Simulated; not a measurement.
# Nudged elastic band run: CH₂O₃Si

Input file:

```yaml
crystal:
  periodic: [false, false, false]
  atoms:
    - { symbol: O, position_ang: [-1.434956, -1.408658, 0.752514] }
    - { symbol: Si, position_ang: [-0.209708, -1.68924, -0.358211] }
    - { symbol: C, position_ang: [0.359839, 0.260102, -0.218122] }
    - { symbol: O, position_ang: [-0.240741, 1.022078, 0.523151] }
    - { symbol: O, position_ang: [1.405788, 0.663808, -0.963058] }
    - { symbol: H, position_ang: [-1.422837, -0.464909, 1.040287] }
    - { symbol: H, position_ang: [1.542624, 1.61682, -0.77655] }
basis:
  gaussian: { orbitals: cc-pVDZ }
hamiltonian:
  xc: b3lyp
  dispersion: d4
neb:
  order_check: false
  images: 5
  f_tol: 0.5
  max_iterations: 60
  initial_path: idpp
  final_atoms:
    - { symbol: O, position_ang: [-1.32794913, -1.46000294, 0.64551772] }
    - { symbol: Si, position_ang: [-0.04649418, -1.47422046, -0.42578734] }
    - { symbol: C, position_ang: [0.27094673, 0.51918039, -0.06172571] }
    - { symbol: O, position_ang: [-0.470128, 1.0706613, 0.73003666] }
    - { symbol: O, position_ang: [1.25281701, 1.23829395, -0.65433508] }
    - { symbol: H, position_ang: [-1.42629609, -0.54660235, 1.0181844] }
    - { symbol: H, position_ang: [1.74711268, 0.6526911, -1.25187965] }
```

Launched with:

```bash
$ dft run input.yaml --threads 1 --pin off --max-ram 2048MiB --backend cpu --events-out ev --progress --plain --runs-dir out
```

Output, in part (warnings, iteration lines, the closing report on the highest movable image, with atoms numbered from 0):

```
NEB end point (image 0): max|allowed force component| = 1.299e-2 eV/Å (the criterion of neb.relax_end_points is 1.000e-1)
NEB end point (image 6): max|allowed force component| = 7.045e-3 eV/Å (the criterion of neb.relax_end_points is 1.000e-1)
NEB iter   1: max|band force component| = 1.946e0 eV/Å  barrier→ = 0.8251 eV  barrier← = 0.6217 eV  Δτ_max = 0.2000 Å  (205 SCF iters)
NEB iter   2: max|band force component| = 7.280e-1 eV/Å  barrier→ = 0.7620 eV  barrier← = 0.5585 eV  Δτ_max = 0.1545 Å  (179 SCF iters)
NEB iter   3: max|band force component| = 6.389e-1 eV/Å  barrier→ = 0.6918 eV  barrier← = 0.4884 eV  Δτ_max = 0.0471 Å  (171 SCF iters)
NEB iter   4: max|band force component| = 3.675e-1 eV/Å  barrier→ = 0.6636 eV  barrier← = 0.4601 eV  CI = image 3  Δτ_max = 0.0000 Å  (309 SCF iters)
Total energy: -15088.72860334 eV, -554.5005486651 hartree
Atom 0 at    -1.170527    -1.561736     0.923607 Å, force     0.126839     0.141232    -0.120408 eV/Å
Atom 1 at     0.141087    -1.648630    -0.122707 Å, force     0.021381    -0.023880    -0.027688 eV/Å
Atom 2 at     0.202092     0.398799    -0.251586 Å, force    -0.339883     0.340449     0.216882 eV/Å
Atom 3 at    -0.549880     1.039841     0.457097 Å, force    -0.018333    -0.257562     0.074424 eV/Å
Atom 4 at     0.940187     1.059911    -1.201680 Å, force     0.310841    -0.123852    -0.343473 eV/Å
Atom 5 at    -1.378896    -0.606399     1.067436 Å, force    -0.065080    -0.046089     0.125462 eV/Å
Atom 6 at     1.815947     1.318215    -0.872156 Å, force    -0.035765    -0.030298     0.074802 eV/Å
Dipole moment:     0.466008     0.061295    -0.040243 e Å
```

The forces met the threshold. The threshold of 0.5 eV/Å is loose, so the images may lie well off the minimum-energy path. The order of the stationary point at the top wasn't checked.

Final band (atoms are numbered from 1 in the order of the input):

| image | path coordinate (Å) | energy (eV) | dihedral Si2–C3–O5–H7 (°) |
| --- | --- | --- | --- |
| 0 | 0.00 | 0.00 | 180 |
| 1 | 0.32 | 0.11 | -154 |
| 2 | 0.65 | 0.43 | -124 |
| 3 | 0.97 | 0.66 | -95 |
| 4 | 1.29 | 0.54 | -64 |
| 5 | 1.62 | 0.30 | -30 |
| 6 | 1.95 | 0.20 | 0 |

Run time: 100 s on 1 thread of Intel(R) Xeon(R) Processor @ 2.70GHz, on a shared host, peak memory 0.17 GiB.
